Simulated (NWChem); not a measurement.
```csv
,SMILES,formula,geometry optimised at
A,C/C=N/B(F)F,C2H4BF2N,B3LYP/6-31G* (spherical d)
B,N[SiH2]C(F)F,CH5F2NSi,PBE0/def2-SVP
C,FC1(F)CC1,C3H4F2,B3LYP/6-31G* (spherical d)
D,C(N)[SiH](F)F,CH5F2NSi,PBE0/def2-SVP
```

Question: Rank by dipole moment, lowest first, as NWChem gives it at BLYP/def2-SVP. Flexible species stand in one conformer each, which need not be the lowest.

Answer: D (1.52 D), C (1.86 D), B (2.59 D), A (3.31 D)
